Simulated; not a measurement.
Results of a calculation; reference values are marked as such.
Problem. All-electron atom: Es LXII in [Kr] 4d2. Level of theory: non-relativistic Kohn-Sham, LB94 model potential, spin-polarised, spherical densities, point nucleus; open shells are filled with parallel spins first (spin-orbit coupling, left out, can overturn this in heavy ions); relativity is left out, which matters for an element this heavy (a radial shooting solver on a logarithmic mesh with Libxc functionals). Some entries of the table are withheld. Estimate them.

| orbital | occ. | eigenvalue (eV) | r(max) (bohr) | <r> (bohr) |
|---|---|---|---|---|
| 1s down | 1 | -120804.6 | 0.01014 | 0.01526 |
| 1s up | 1 | -120804.4 | 0.01014 | 0.01526 |
| 2s up | 1 | -24208.45 | 0.05469 | 0.06358 |
| 2s down | 1 | -24206.60 | 0.05469 | 0.06357 |
| 2p up | 3 | -23604.59 | 0.04228 | 0.05355 |
| 2p down | 3 | -23603.62 | 0.04228 | 0.05355 |
| 3s down | 1 | -8732.383 | 0.1460 | 0.1548 |
| 3s up | 1 | -8731.776 | 0.1459 | 0.1548 |
| 3p up | 3 | -8442.121 | 0.1364 | 0.1463 |
| 3p down | 3 | -8442.024 | 0.1365 | 0.1463 |
| 3d up | 5 | -7910.764 | 0.1057 | 0.1262 |
| 3d down | 5 | -7908.901 | 0.1058 | 0.1262 |
| 4s up | 1 | -4323.315 | 0.2977 | 0.2991 |
| 4s down | 1 | -4316.802 | 0.2976 | 0.2991 |
| 4p up | 3 | -4189.104 | 0.2917 | 0.2937 |
| 4p down | 3 | -4182.790 | 0.2916 | 0.2936 |
| 4d up | 2 | -3952.565 | (1) | 0.2793 |
| 4d down | 0 | -3947.241 | (2) | 0.2791 |

Solution. 
(1) 4d up r(max) (bohr): 0.2737
(2) 4d down r(max) (bohr): 0.2734

The run behind this took 0.18 s of wall time on one thread (processor not recorded).
